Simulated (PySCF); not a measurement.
Species: C2H13Si4 (doublet state).
Geometry (GFN2-xTB, Å), atoms numbered from 1 in this order:
```xyz
19
C2H13Si4 angstrom
C     -2.557    0.538    0.961
C     -2.567    0.922   -0.436
Si    -1.794   -0.542   -1.469
Si     0.400   -0.873   -0.807
Si     1.459    0.634    0.617
Si     3.737    0.375    0.935
H     -3.328   -0.094    1.357
H     -1.714    0.760    1.586
H     -1.980    1.821   -0.617
H     -3.577    1.075   -0.812
H     -2.698   -1.678   -1.240
H     -1.964   -0.205   -2.895
H      0.524   -2.222   -0.226
H      1.212   -0.975   -2.036
H      1.178    1.999    0.131
H      0.799    0.613    1.935
H      4.038   -0.790    1.772
H      4.393    1.519    1.576
H      4.429    0.163   -0.339
```

The hyperfine couplings belong to this conformer and change with its torsions.

The species is `[CH2]C[SiH2][SiH2][SiH2][SiH3]` [radical].

Method used: UKS B3LYP, pcH-1 on C H Si, non-relativistic, mean-field spin-orbit, GIAO in PySCF. Geometry: GFN2-xTB, one conformer, isolated molecule. GFN2-xTB frequencies show an imaginary mode (30i cm⁻¹), so this geometry is no minimum at that level. Couplings are sensitive to structure, and on GFN2-xTB geometries they can be far from those on DFT ones. The SCF solution wasn't tested for stability.

(1) What is the g tensor, term by term?

(2) What are the electron Larmor frequencies g μB B/h along the three axes at 1200 mT?

(3) At 33.801 GHz, how far is the centre of the isotropic spectrum from where a free electron (g = 2.002319) resonates?

(4) How much does each term add to the isotropic shift?

(5) In a frozen sample, at which fields do the three g values resonate at 9.5, 34, 94 and 263 GHz (hyperfine left aside), and which band first spreads them over more than twice a line width of 0.5 mT?

## Answers

(1) 
```tsv
Δg (ppm)	1	2	3
relativistic mass correction	-142	-142	-142
gauge correction	8	32	33
orbital Zeeman/spin–orbit	-222	478	735
total	-355	368	626
```

So g = 2.00196, 2.00269, 2.00295 and g_iso = 2.00253; the tensor is rhombic: the two nearest values differ by 26 % of g3 − g1. 

(2) 33.6240, 33.6361, 33.6405 GHz for g1, g2 and g3, a range of 16.5 MHz.

(3) B = hν/(g μB) with μB/h = 13.99624 MHz/mT gives 1206.10 mT for the free electron and 1205.98 mT at g_iso, 0.13 mT lower.

(4) The orbital-Zeeman/spin–orbit term 330, the mass correction -142 and the gauge correction 24 ppm, for a total of 213 ppm. The orbital-Zeeman/spin–orbit term is the largest in size. The mass correction is the same along every axis, so the anisotropy comes from the other two: their spans along these axes are 25 (gauge) and 956 ppm (orbital Zeeman/spin–orbit).

(5) 
| band | GHz | B(g3) mT | B(g2) mT | B(g1) mT | spread mT |
| --- | --- | --- | --- | --- | --- |
| X | 9.5 | 338.88 | 338.92 | 339.04 | 0.17 |
| Q | 34.0 | 1212.83 | 1212.98 | 1213.42 | 0.59 |
| W | 94.0 | 3353.11 | 3353.54 | 3354.75 | 1.64 |
| J | 263.0 | 9381.56 | 9382.77 | 9386.16 | 4.60 |

The spread grows in proportion to the frequency. W band is the first where it exceeds 1.0 mT.

Largest spin populations (Mulliken): C1 (+1.00), Si3 (+0.08) and C2 (-0.07). No atom but C1 exceeds +0.15. The angles at C1 add up to 359.4°, so it is planar; its axial dipolar tensor and the negative couplings of its protons fit spin in a p orbital normal to that plane.

The HOMO–LUMO gaps are 4.08 eV among the α and 6.20 eV among the β orbitals.

The PySCF run behind this (19 atoms in its input) took 3.4 min on one thread of Arm Neoverse N1, with a peak memory of 1.1 GiB. The host was shared with other jobs, which can slow a run.
